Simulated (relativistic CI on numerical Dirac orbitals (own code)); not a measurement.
Db31+: computed level list

Computed by Dirac-Coulomb-Breit CI, orbitals from a KLI potential per configuration, model QED (radiative potential, 1s self-energy scaled to tabulated hydrogen-like ionisation energies), unscaled Slater integrals (own radial code, finite nucleus).

Configurations in the expansion (outside the closed core [Kr] 4d10 4f14): 5s2.5p6.5d6, 5s2.5p6.5d5.5f, 5s2.5p5.5d7, 5s2.5p4.5d8, 5s2.5p6.5d5.6s, 5s2.5p6.5d5.5g, 5s.5p6.5d7, 5s2.5p6.5d5.6p, 5s2.5p6.5d4.5f.6s, 5s2.5p6.5d4.6s2, 5p6.5d8, 5s2.5p6.5d5.6d, 5s2.5p6.5d5.7s, 5s.5p6.5d6.6s, 5s.5p6.5d5.6s2, 5p6.5d7.6s. Levels of other configurations are missing.

The lowest level is 5s2.5p6.5d6 3F_4, with 41 % of that term; Hund's rules for 5s2.5p6.5d6 give 5D with J = 4, of which the calculation keeps J, while another term leads.

| No. | Configuration | Term | J | E (cm⁻¹) | % | Landé g | jj configuration (%) |
| --- | --- | --- | --- | --- | --- | --- | --- |
| 1 | 5s2.5p6.5d6 | 3F | 4 | 0 | 41 | 1.238 | 5d5/2^2 (98) |
| 2 | 5s2.5p6.5d6 | 3P | 2 | 16006 | 38 | 1.257 | 5d5/2^2 (98) |
| 3 | 5s2.5p6.5d6 | 3P | 0 | 58023 | 56 |  | 5d5/2^2 (95) |
| 4 | 5s2.5p6.5d6 | 5D | 3 | 185332 | 59 | 1.339 | 5d3/2^3 5d5/2^3 (98) |
| 5 | 5s2.5p6.5d6 | 5D | 4 | 189826 | 46 | 1.188 | 5d3/2^3 5d5/2^3 (98) |
| 6 | 5s2.5p6.5d6 | 5D | 1 | 195351 | 45 | 1.260 | 5d3/2^3 5d5/2^3 (98) |
| 7 | 5s2.5p6.5d6 | 3G | 5 | 211542 | 62 | 1.134 | 5d3/2^3 5d5/2^3 (100) |
| 8 | 5s2.5p6.5d6 | 3H | 6 | 214621 | 65 | 1.106 | 5d3/2^3 5d5/2^3 (100) |
| 9 | 5s2.5p6.5d6 | 3F | 2 | 223442 | 47 | 0.998 | 5d3/2^3 5d5/2^3 (98) |
| 10 | 5s2.5p6.5d6 | 3D | 3 | 228020 | 33 | 1.072 | 5d3/2^3 5d5/2^3 (99) |
| 11 | 5s2.5p6.5d6 | 3P | 0 | 245388 | 61 |  | 5d3/2^3 5d5/2^3 (94) |
| 12 | 5s2.5p6.5d6 | 3P | 1 | 257277 | 69 | 1.243 | 5d3/2^3 5d5/2^3 (98) |
| 13 | 5s2.5p6.5d6 | 3D | 2 | 260595 | 29 | 1.123 | 5d3/2^3 5d5/2^3 (95) |
| 14 | 5s2.5p6.5d6 | 1G | 4 | 261588 | 46 | 1.056 | 5d3/2^3 5d5/2^3 (98) |
| 15 | 5s2.5p6.5d6 | 3F | 3 | 263940 | 57 | 1.062 | 5d3/2^3 5d5/2^3 (99) |
| 16 | 5s2.5p6.5d6 | 5D | 2 | 384872 | 65 | 1.436 | 5d3/2^2 5d5/2^4 (98) |
| 17 | 5s2.5p6.5d6 | 5D | 0 | 390537 | 65 |  | 5d3/2^2 5d5/2^4 (98) |
| 18 | 5s2.5p6.5d6 | 3H | 4 | 402687 | 42 | 1.106 | 5d3/2^2 5d5/2^4 (99) |
| 19 | 5s2.5p6.5d6 | 5D | 3 | 407177 | 33 | 1.205 | 5d3/2^2 5d5/2^4 (97) |
| 20 | 5s2.5p6.5d6 | 3H | 5 | 414961 | 62 | 1.094 | 5d3/2^2 5d5/2^4 (100) |
| 21 | 5s2.5p6.5d6 | 1I | 6 | 426288 | 65 | 1.055 | 5d3/2^2 5d5/2^4 (100) |
| 22 | 5s2.5p6.5d6 | 3F | 3 | 427081 | 43 | 0.986 | 5d3/2^2 5d5/2^4 (99) |
| 23 | 5s2.5p6.5d6 | 3D | 1 | 428553 | 51 | 0.988 | 5d3/2^2 5d5/2^4 (97) |
| 24 | 5s2.5p6.5d6 | 1G | 4 | 438880 | 49 | 1.048 | 5d3/2^2 5d5/2^4 (98) |
| 25 | 5s2.5p6.5d6 | 3F | 2 | 439256 | 35 | 1.055 | 5d3/2^2 5d5/2^4 (98) |
| 26 | 5s2.5p6.5d6 | 3F | 2 | 465490 | 65 | 0.896 | 5d3/2^2 5d5/2^4 (99) |
| 27 | 5s2.5p6.5d6 | 3F | 4 | 478914 | 61 | 1.158 | 5d3/2^2 5d5/2^4 (99) |
| 28 | 5s2.5p6.5d6 | 1D | 2 | 515287 | 76 | 1.035 | 5d3/2^2 5d5/2^4 (98) |
| 29 | 5s2.5p6.5d6 | 1S | 0 | 555062 | 79 |  | 5d3/2^2 5d5/2^4 (96) |
| 30 | 5s2.5p6.5d6 | 3P | 1 | 601574 | 59 | 1.498 | 5d3/2 5d5/2^5 (99) |
| 31 | 5s2.5p6.5d6 | 1G | 4 | 635114 | 36 | 1.035 | 5d3/2 5d5/2^5 (99) |
| 32 | 5s2.5p6.5d6 | 3P | 2 | 645301 | 29 | 1.177 | 5d3/2 5d5/2^5 (98) |
| 33 | 5s2.5p6.5d6 | 3F | 3 | 650786 | 37 | 1.068 | 5d3/2 5d5/2^5 (98) |
| 34 | 5s2.5p6.5d6 | 3P | 0 | 834254 | 61 |  | 5d5/2^6 (98) |
| 35 | 5s2.5p5.5d7 | 5G° | 6 | 1325271 | 63 | 1.263 | 5p3/2^3 5d5/2^3 (95) |
| 36 | 5s2.5p5.5d7 | 3G° | 5 | 1340465 | 42 | 1.234 | 5p3/2^3 5d5/2^3 (91) |
| 37 | 5s2.5p5.5d7 | 3D° | 3 | 1344029 | 48 | 1.233 | 5p3/2^3 5d5/2^3 (91) |
| 38 | 5s2.5p5.5d7 | 3P° | 0 | 1345599 | 58 |  | 5p3/2^3 5d5/2^3 (97) |
| 39 | 5s2.5p5.5d7 | 3F° | 4 | 1367139 | 22 | 1.205 | 5p3/2^3 5d5/2^3 (50) |
| 40 | 5s2.5p5.5d7 | 3P° | 2 | 1367230 | 28 | 1.278 | 5p3/2^3 5d5/2^3 (77) |
| 41 | 5s2.5p6.5d5.5f | 3F° | 3 | 1383211 | 13 | 1.165 | 5d5/2 5f5/2 (68) |
| 42 | 5s2.5p5.5d7 | 3F° | 4 | 1389268 | 38 | 1.198 | 5p3/2^3 5d5/2^3 (67) |
| 43 | 5s2.5p6.5d5.5f | 5D° | 1 | 1394635 | 15 | 1.189 | 5d5/2 5f5/2 (59) |
| 44 | 5s2.5p5.5d7 | 3P° | 2 | 1395832 | 28 | 1.223 | 5p3/2^3 5d5/2^3 (79) |
| 45 | 5s2.5p6.5d5.5f | 3F° | 2 | 1407190 | 23 | 1.024 | 5d5/2 5f5/2 (75) |
| 46 | 5s2.5p6.5d5.5f | 3H° | 5 | 1416352 | 17 | 1.103 | 5d5/2 5f5/2 (86) |
| 47 | 5s2.5p5.5d7 | 3F° | 4 | 1418284 | 20 | 1.121 | 5p3/2^3 5d5/2^3 (44) |
| 48 | 5s2.5p6.5d5.5f | 5D° | 0 | 1423014 | 40 |  | 5d5/2 5f5/2 (92) |
| 49 | 5s2.5p5.5d7 | 3D° | 3 | 1432206 | 42 | 1.258 | 5p3/2^3 5d5/2^3 (85) |
| 50 | 5s2.5p5.5d7 | 3D° | 3 | 1442155 | 23 | 1.232 | 5p3/2^3 5d5/2^3 (51) |
| 51 | 5s2.5p5.5d7 | 3D° | 1 | 1458661 | 24 | 1.141 | 5p3/2^3 5d5/2^3 (78) |
| 52 | 5s2.5p6.5d5.5f | 5G° | 6 | 1465265 | 29 | 1.218 | 5d5/2 5f7/2 (93) |
| 53 | 5s2.5p6.5d5.5f | 5D° | 1 | 1468898 | 20 | 1.270 | 5p3/2^3 5d5/2^3 (35) |
| 54 | 5s2.5p6.5d5.5f | 3F° | 4 | 1473684 | 19 | 1.215 | 5d5/2 5f7/2 (66) |
| 55 | 5s2.5p6.5d5.5f | 3D° | 2 | 1502239 | 19 | 1.200 | 5d5/2 5f7/2 (61) |
| 56 | 5s2.5p6.5d5.5f | 3G° | 5 | 1505288 | 17 | 1.108 | 5d5/2 5f7/2 (58) |
| 57 | 5s2.5p6.5d5.5f | 3G° | 3 | 1509122 | 20 | 1.108 | 5d5/2 5f7/2 (67) |
| 58 | 5s2.5p5.5d7 | 5G° | 5 | 1524623 | 58 | 1.245 | 5p3/2^3 5d3/2^3 5d5/2^4 (94) |
| 59 | 5s2.5p5.5d7 | 3H° | 6 | 1539502 | 47 | 1.170 | 5p3/2^3 5d3/2^3 5d5/2^4 (92) |
| 60 | 5s2.5p5.5d7 | 5F° | 4 | 1539544 | 34 | 1.197 | 5p3/2^3 5d3/2^3 5d5/2^4 (82) |
| 61 | 5s2.5p5.5d7 | 3D° | 2 | 1541186 | 34 | 1.188 | 5p3/2^3 5d3/2^3 5d5/2^4 (79) |
| 62 | 5s2.5p5.5d7 | 3D° | 3 | 1546726 | 18 | 1.293 | 5p3/2^3 5d3/2^3 5d5/2^4 (60) |
| 63 | 5s2.5p5.5d7 | 5D° | 4 | 1547153 | 35 | 1.253 | 5p3/2^3 5d3/2^3 5d5/2^4 (72) |
| 64 | 5s2.5p6.5d5.5f | 3D° | 1 | 1548834 | 18 | 1.068 | 5d5/2 5f7/2 (37) |
| 65 | 5s2.5p5.5d7 | 3G° | 3 | 1549957 | 17 | 1.130 | 5p3/2^3 5d3/2^3 5d5/2^4 (80) |
| 66 | 5s2.5p5.5d7 | 3P° | 1 | 1552279 | 26 | 1.185 | 5p3/2^3 5d3/2^3 5d5/2^4 (51) |
| 67 | 5s2.5p6.5d5.5f | 3P° | 0 | 1553848 | 25 |  | 5d3/2^3 5d5/2^2 5f5/2 (50) |
| 68 | 5s2.5p5.5d7 | 5P° | 2 | 1557475 | 14 | 1.321 | 5p3/2^3 5d3/2^3 5d5/2^4 (63) |
| 69 | 5s2.5p5.5d7 | 3H° | 5 | 1562606 | 26 | 1.118 | 5p3/2^3 5d3/2^3 5d5/2^4 (62) |
| 70 | 5s2.5p5.5d7 | 3G° | 4 | 1563738 | 21 | 1.165 | 5p3/2^3 5d3/2^3 5d5/2^4 (77) |

Energies count from the lowest computed level; ° marks odd parity. Filled j subshells are mostly left out of the jj labels.

The mean weight of the leading LS term, summed over parents, in these 70 levels is 40 %, and that of the leading jj configuration (from the same eigenvectors) 84 %, so jj coupling describes them better and the LS labels are nominal.

At this charge energies of transitions that change n are usually good to better than 1 %, and those within a shell (Δn = 0) to a few per cent. Terms inside the open d or f shell come out 10 to 20 % too wide with unscaled integrals.

LS names give the leading component of a level, which can be under half, so a name can repeat, a term be missing and a line seem to break the LS rules.

Cost: the calculation behind this took 3.7 s on one thread (processor not recorded).
